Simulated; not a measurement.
C₁₈ (started as a model of: cyclo[18]carbon), 18 atoms. Hardware: 4 threads of Arm Neoverse V2 on a shared host.

Correlated methods freeze 18 core orbitals.

(1) How many basis functions does each of these runs have, and roughly what does it cost? PBE0-D4/def2-SVP, charge -1 doublet at the geometry of the charge 0 singlet, energy; PBE0-D4/def2-TZVP, charge 0 singlet, energy and forces, from earlier orbitals; PBE-D4/def2-SVP, charge 0 triplet at the geometry of the charge 0 singlet, energy, from earlier orbitals; HF/STO-3G, charge 0 singlet, energy; PBE-D4/def2-SVP, charge -1 doublet at the geometry of the charge 0 singlet, energy, from earlier orbitals; PBE-D4/def2-SVP, charge 0 singlet, relaxation, 11 steps; PBE0-D4/def2-SVP, charge 0 triplet at the geometry of the charge 0 singlet, energy; MP2/def2-SVP, charge 0 singlet, energy, from earlier orbitals; PBE0-D4/def2-SVP, charge 0 singlet, energy, from earlier orbitals; PBE-D4/def2-SVP, charge -1 doublet, relaxation, 12 steps; r2SCAN-D4/def2-TZVP, charge 0 singlet, energy, from earlier orbitals; PBE0-D4/def2-SVP, charge -1 doublet, energy, from earlier orbitals.

Results:

(1) Other jobs shared the machine, so times can vary by a factor of up to 3. A dash marks memory too small to be measured apart from the calling script's.

```
                                                                                                      run  functions  fitting or Cholesky vectors  wall time  peak host memory (GiB)
                                                                      HF/STO-3G, charge 0 singlet, energy         90                         1253     0.95 s                       –
                                        PBE0-D4/def2-SVP, charge 0 singlet, energy, from earlier orbitals        252                         2844      7.5 s                     1.4
                                       PBE0-D4/def2-SVP, charge -1 doublet, energy, from earlier orbitals        252                         2628       17 s                     1.2
                                     r2SCAN-D4/def2-TZVP, charge 0 singlet, energy, from earlier orbitals        558                         3240       18 s                     1.5
                                            MP2/def2-SVP, charge 0 singlet, energy, from earlier orbitals        252                         2628       18 s                     1.1
                                                  PBE-D4/def2-SVP, charge 0 singlet, relaxation, 11 steps        252                         2844       31 s                       –
PBE-D4/def2-SVP, charge -1 doublet at the geometry of the charge 0 singlet, energy, from earlier orbitals        252                         2844       36 s                     1.1
                            PBE0-D4/def2-TZVP, charge 0 singlet, energy and forces, from earlier orbitals        558                         3240       53 s                     3.2
 PBE-D4/def2-SVP, charge 0 triplet at the geometry of the charge 0 singlet, energy, from earlier orbitals        252                         2844       65 s                     1.1
                                                 PBE-D4/def2-SVP, charge -1 doublet, relaxation, 12 steps        252                         2844       93 s                     1.1
                      PBE0-D4/def2-SVP, charge -1 doublet at the geometry of the charge 0 singlet, energy        252                         2830    3.4 min                     2.1
                       PBE0-D4/def2-SVP, charge 0 triplet at the geometry of the charge 0 singlet, energy        252                         2827    3.5 min                       2
```
